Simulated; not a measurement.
Problem. Calculated with a radial shooting solver on a logarithmic mesh with Libxc functionals: scalar-relativistic Kohn-Sham, LDA (Slater exchange, Perdew-Wang correlation), spin-polarised, spherical densities, finite nucleus; open shells are filled with parallel spins first (spin-orbit coupling, left out, can overturn this in heavy ions); Fermi nuclear charge, rms radius of each element as measured or else 0.836 A^(1/3) + 0.57 fm. Response by self-consistent Sternheimer equations with the Hartree and adiabatic LDA kernel, the relativistic mass of each level held fixed and spin-orbit coupling left out. For heavy and open-shell atoms this level of theory can miss by tens of per cent. Estimate the static dipole polarisabilities of Sm3+ ([Xe] 4f5) and Ra ([Rn] 7s2) and the C6 coefficients of the three pairs.

Solution. alpha = 6.352 and 218.4 bohr^3; C6 = 36.60 (Sm3+-Sm3+), 250.8 (Sm3+-Ra), 4159 (Ra-Ra) hartree bohr^6.

Of two timed runs behind this, the shorter took 2.6 s of wall time and the longer 3.9 s, on one thread (processor not recorded).
